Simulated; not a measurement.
Question: Coherent X-ray form factor from a spherical all-electron density. All-electron calculation, scalar-relativistic Kohn-Sham, r2SCAN, spin-unpolarised, spherical densities, finite nucleus; meta-GGA in the generalised Kohn-Sham scheme; Fermi nuclear charge, rms radius of each element as measured or else 0.836 A^(1/3) + 0.57 fm. Program: a radial shooting solver on a logarithmic mesh with Libxc functionals.

| sin(theta)/lambda (1/angstrom) | f0 (electrons) |
|---|---|
| 0.05 | 66.846 |
| 0.1 | 66.388 |
| 0.15 | 65.638 |
| 0.2 | 64.616 |
| 0.25 | 63.347 |
| 0.3 | 61.862 |
| 0.4 | 58.382 |
| 0.5 | 54.464 |
| 0.6 | 50.375 |
| 0.8 | 42.495 |
| 1 | 35.717 |
| 1.25 | 29.018 |
| 1.5 | 23.971 |
| 2 | 17.542 |

The species is in the configuration that NIST lists as its ground one. Which atom or ion scatters so?

Answer: The uranium ion U25+, [Kr] 4d10 4f14 5s2 5p5. Extrapolating in s^2 from the first two rows gives f0(0) = 67.0, near the electron count 67; among species with that count, the fall with angle is slower the higher Z, and the table is that of Z = 92.

The calculation behind this took 3.3 s on one thread (processor not recorded).
